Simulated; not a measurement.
Stepwise reaction of `C=[CH][AlH2]` with water, as a gas-phase model of exchange steps in deposition or etching. ΔE in kJ/mol.

Computed with an electronic-structure code on PBE0-D4/def2-TZVP structures; ΔE is electronic, products minus reactants. CCSD(T)/CBS adds triple-zeta CCSD(T) − MP2 to the extrapolated MP2 energy (def2 sets, frozen cores). This one scheme is used for every species. DFT in def2-TZVPP. B3LYP here is the variant with VWN-RPA as its local correlation; programs differ in this. One conformer a species, not always the lowest.

```
step                                               reaction  PBE-D4  B3LYP-D4  ωB97M-V  CCSD(T)/CBS
   1          `C=[CH][AlH2]` + H₂O → `C=[CH][AlH][OH]` + H₂  -119.5    -124.9   -122.8       -122.1
   2  `C=[CH][AlH][OH]` + H₂O → `C=[CH][Al]([OH])[OH]` + H₂  -115.1    -121.4   -119.2       -119.4
```

Q: By hand: ΔE of the 2 steps together at CCSD(T)/CBS.

A: (-122.1) + (-119.4) = -241.5 kJ/mol, or -120.8 kJ/mol a step.

In ΔE the steps differ by no more than 2.7 kJ/mol. All are downhill at CCSD(T)/CBS. PBE-D4 differs from CCSD(T)/CBS by 2.6 to 4.3 kJ/mol a step. Isolated molecules leave out the surface, adducts and barriers. Largest T1 diagnostic: 0.013.

Wall-clock times of runs on species here (2 to 10 atoms): PBE-D4/def2-TZVPP single point (5 runs), 0.1 to 11 s each on 2 to 4 threads; PBE0-D4/def2-TZVP vibrational analysis (4 runs), 0.15 s to 6.6 min each on 2 threads. They ran on AMD EPYC or Arm Neoverse V1 (where recorded). Some hosts were shared, and the program was a development build.
